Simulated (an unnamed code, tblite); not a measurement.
Isomers of BC5 (doublet), found by a short tight-binding search and relaxed with PBE-D4/def2-SVP in the unnamed code.

The xTB rows come from tblite. Correlated methods freeze 6 core orbitals. In CCSD on the charge 0 doublet the largest single amplitude is 0.25, so its Hartree–Fock determinant may place the open shell otherwise than the density functionals do.

Run but left out: HF/def2-TZVPP, LC-ωPBE/def2-TZVP, MP2/def2-TZVPP (A: ⟨S²⟩ 1.15 to 1.34, where a pure state has 0.75).

A further structure is left out (at the level of its geometry, ⟨S²⟩ 1.76, where a pure state has 0.75); at PBE0-D4/def2-TZVP its energy lies 1.02 eV above the lowest shown.

A: At r2SCAN-D4/def2-TZVP, PBE0-D4/def2-TZVP, CCSD(T)/def2-TZVPP the charge 0 doublet is spin-contaminated (final ⟨S²⟩ up to 1.34, 0.75 for a pure state). At CCSD(T)/def2-TZVPP T1 of the charge 0 doublet is large (up to 0.078), so the single-reference result is doubtful. B: At CCSD(T)/def2-TZVPP the charge 0 doublet is spin-contaminated (final ⟨S²⟩ up to 0.94, 0.75 for a pure state).

Other spin states weren't relaxed.

A:

```csv
atom,x (Å),y (Å),z (Å)
B1,1.703,-1.155,1.367
C2,-0.429,0.464,-1.288
C3,-0.807,0.175,1.385
C4,0.406,-0.413,1.079
C5,-0.369,0.194,0.014
C6,-0.503,0.735,-2.557
```

B:

```tsv
atom	x (Å)	y (Å)	z (Å)
B1	-0.768	0.708	0.088
C2	-0.095	-0.919	0.602
C3	0.158	1.341	-0.893
C4	0.826	0.241	-0.689
C5	-1.205	-0.374	1.015
C6	1.084	-0.998	-0.123
```

Estimate which lies lowest at each level, and how far above it the others are (eV).


```json
{"level": "GFN1-xTB", "A": "1.02", "B": "0.00"}
{"level": "GFN2-xTB", "A": "1.09", "B": "0.00"}
{"level": "LDA (SPW92)/def2-TZVP", "A": "3.09", "B": "0.00"}
{"level": "PBE-D4/def2-TZVP", "A": "2.52", "B": "0.00"}
{"level": "r2SCAN-D4/def2-TZVP", "A": "2.55", "B": "0.00"}
{"level": "PBE0-D4/def2-TZVP", "A": "2.64", "B": "0.00"}
{"level": "CCSD/def2-TZVPP", "A": "2.45", "B": "0.00"}
{"level": "CCSD(T)/def2-TZVPP", "A": "2.57", "B": "0.00"}
```
Point groups (tolerance 0.1 Å): A Cs, B C2v. Lower isomers may exist.

Cost: timed runs behind this (inputs of 6 atoms), on Intel Xeon Platinum 8488C. Among them: PBE-D4/def2-TZVP single point in the unnamed code (2 runs), 1.6 to 3.3 s each on 4 threads; PBE0-D4/def2-TZVP single point in the unnamed code (2 runs), 2.2 to 6.5 s each on 4 threads; r2SCAN-D4/def2-TZVP single point in the unnamed code (2 runs), 2.9 to 7 s each on 4 threads; CCSD(T)/def2-TZVPP single point in the unnamed code (2 runs), 3.6 to 5.3 min each on 4 threads. The times give a sense of scale, and aren't a controlled comparison. The hosts were shared, and the unnamed code was a development build.
